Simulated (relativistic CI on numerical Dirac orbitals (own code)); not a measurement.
# Calculated levels, Db XXXVI

Method of calculation: Dirac-Coulomb-Breit CI, KLI orbitals optimised for each configuration, model QED, unscaled Slater integrals (own radial code, finite nucleus).

CI space (outside the closed core [Kr] 4d10 4f14): 5s2 5p6 5d2, 5s2 5p6 5d 5f, 5s2 5p5 5d3, 5s2 5p6 5d 5g, 5s2 5p6 5d 6s, 5s2 5p5 5d2 5f, 5s 5p6 5d3, 5s2 5p6 5f 6s, 5s2 5p6 5d 6p, 5s2 5p5 5d2 5g, 5s 5p6 5d2 5f, 5s2 5p6 5f2, 5s2 5p5 5f3, 5s2 5p6 6s2, 5s2 5p5 5f 6s2. Double excitations out of closed p, d and f shells are left out; levels of such configurations are missing from the list, as are those of other unlisted configurations, and high levels can miss mixing partners. These lack a partner that the ground configuration has and come out too high: 5s2 5p5 5d2 5g, 5s 5p6 5d2 5f.

The lowest level is 5s2 5p6 5d2 3F_2, with 72 % of that term; Hund's rules for 5s2 5p6 5d2 give 3F with J = 2, in agreement.

```tsv
No.	Configuration	Term	J	E (eV)	%	Next component (%)	Landé g
1	5s2 5p6 5d2	3F	2	0.000	72	24 1D	0.773
2	5s2 5p6 5d2	3P	0	6.755	68	31 1S	
3	5s2 5p6 5d2	3F	3	26.203	99	1 5s2 5p5 5d2 5f 3F	1.080
4	5s2 5p6 5d2	3P	2	29.157	50	28 1D	1.174
5	5s2 5p6 5d2	3P	1	30.208	99		1.498
6	5s2 5p6 5d2	1G	4	30.364	72	27 3F	1.065
7	5s2 5p6 5d2	3F	4	54.837	72	27 1G	1.178
8	5s2 5p6 5d2	1D	2	57.180	47	46 3P	1.209
9	5s2 5p6 5d2	1S	0	64.684	69	31 3P	
10	5s2 5p5 5d3	3D°	2	143.083	27	19 5F°	1.104
11	5s2 5p5 5d3	5D°	1	144.832	28	21 3P°	1.018
12	5s2 5p5 5d3	5D°	0	145.763	49	45 3P°	
13	5s2 5p5 5d3	3F°	3	147.062	25	17 3G°	1.069
14	5s2 5p5 5d3	5F°	3	165.830	37	25 5D°	1.290
15	5s2 5p5 5d3	5S°	2	167.722	29	22 3P°	1.567
16	5s2 5p5 5d3	5G°	4	168.024	31	24 5F°	1.199
17	5s2 5p5 5d3	3F°	2	169.740	38	37 5D°	1.069
18	5s2 5p5 5d3	5D°	1	170.208	40	35 3D°	0.989
19	5s2 5p5 5d3	3G°	5	170.980	32	31 3H°	1.154
20	5s2 5p5 5d3	3P°	0	171.126	39	38 5D°	
21	5s2 5p5 5d3	3G°	3	171.305	44	25 3F°	1.020
22	5s2 5p5 5d3	3F°	4	171.400	30	19 3H°	1.101
23	5s2 5p5 5d3	3H°	6	171.665	43	25 3I°	1.117
24	5s2 5p5 5d3	3G°	4	174.058	32	22 3F°	1.101
25	5s2 5p5 5d3	3D°	2	174.470	32	24 1D°	1.204
26	5s2 5p5 5d3	3S°	1	174.500	33	26 3P°	1.628
27	5s2 5p5 5d3	3G°	3	174.936	26	21 3F°	1.155
28	5s2 5p5 5d3	3G°	5	177.453	31	30 1H°	1.078
29	5s2 5p5 5d3	3F°	4	179.547	35	23 5D°	1.206
30	5s2 5p5 5d3	3P°	2	180.842	34	20 3D°	1.250
31	5s2 5p5 5d3	3G°	3	181.619	52	18 1F°	0.863
32	5s2 5p5 5d3	3D°	3	184.622	41	16 3F°	1.224
33	5s2 5p5 5d3	3F°	2	185.625	41	18 1D°	0.833
34	5s2 5p5 5d3	3D°	1	189.233	35	19 3P°	0.810
35	5s2 5p5 5d3	3D°	1	191.518	41	22 1P°	0.861
36	5s2 5p5 5d3	5F°	4	192.849	27	26 5D°	1.256
37	5s2 5p5 5d3	3D°	2	194.536	30	22 3F°	1.274
38	5s2 5p5 5d3	5G°	5	194.883	41	24 5F°	1.220
39	5s2 5p5 5d3	5G°	6	196.549	50	25 3I°	1.186
40	5s2 5p5 5d3	5D°	3	197.857	21	19 3G°	1.178
41	5s2 5p5 5d3	3D°	2	197.901	33	12 3P°	1.286
42	5s2 5p5 5d3	3P°	1	198.321	62	18 5D°	1.475
43	5s2 5p5 5d3	3G°	4	198.542	34	20 3F°	1.166
44	5s2 5p5 5d3	3I°	7	199.001	100		1.139
45	5s2 5p5 5d3	3G°	5	199.077	37	33 3H°	1.157
46	5s2 5p5 5d3	3D°	3	199.676	51	15 3F°	1.245
47	5s2 5p5 5d3	3F°	4	199.835	44	26 3G°	1.143
48	5s2 5p5 5d3	3G°	5	201.476	58	18 1H°	1.135
49	5s2 5p5 5d3	3F°	3	201.807	37	30 3D°	1.258
50	5s2 5p5 5d3	1G°	4	202.478	38	22 3F°	1.156
51	5s2 5p5 5d3	3H°	6	203.249	68	26 1I°	1.113
52	5s2 5p5 5d3	3D°	1	203.335	57	15 1P°	0.811
53	5s2 5p5 5d3	3P°	0	203.742	79	18 5D°	
54	5s2 5p6 5d 5f	3H°	4	204.680	62	19 1G°	0.890
55	5s2 5p5 5d3	1D°	2	205.005	40	38 3F°	0.978
56	5s2 5p5 5d3	3G°	3	206.918	22	17 3F°	1.170
57	5s2 5p5 5d3	3F°	4	208.263	46	32 3G°	1.136
58	5s2 5p5 5d3	3P°	2	209.127	24	20 1D°	1.296
59	5s2 5p5 5d3	3G°	5	209.977	39	34 1H°	1.086
60	5s2 5p5 5d3	3P°	1	210.766	40	31 3D°	1.146
61	5s2 5p5 5d3	3F°	3	212.410	37	29 1F°	1.084
62	5s2 5p5 5d3	3D°	2	213.105	27	22 3F°	1.005
63	5s2 5p6 5d 5f	3F°	2	213.883	33	29 5s2 5p5 5d3 3D°	0.984
64	5s2 5p5 5d3	3F°	3	214.131	30	18 1F°	1.055
65	5s2 5p5 5d3	3D°	2	214.173	42	19 1D°	1.065
66	5s2 5p5 5d3	3P°	1	215.352	39	31 3D°	1.086
67	5s2 5p5 5d3	3P°	0	216.185	69	17 5s2 5p6 5d 5f 3P°	
68	5s2 5p6 5d 5f	3H°	4	216.236	28	16 5s2 5p5 5d3 1G°	1.009
69	5s2 5p5 5d3	3D°	2	219.875	31	25 5s2 5p6 5d 5f 3F°	1.031
70	5s2 5p5 5d3	3S°	1	220.299	29	20 3D°	1.458
```

Energies count from the lowest computed level; ° marks odd parity.

The mean weight of the leading LS term, summed over parents, in these 70 levels is 44 %, and that of the leading jj configuration (from the same eigenvectors) 91 %, so jj coupling describes them better and the LS labels are nominal.

At this charge energies of transitions that change n are usually good to better than 1 %, and those within a shell (Δn = 0) to a few per cent. Terms inside the open d or f shell come out 10 to 20 % too wide with unscaled integrals.

LS names give the leading component of a level, which can be under half, so a name can repeat, a term be missing and a line seem to break the LS rules.

Cost: the run behind this took 1.3 s (wall time) on one thread of Intel Xeon 6975P-C (Granite Rapids). The host was shared with other jobs, which can slow a run.
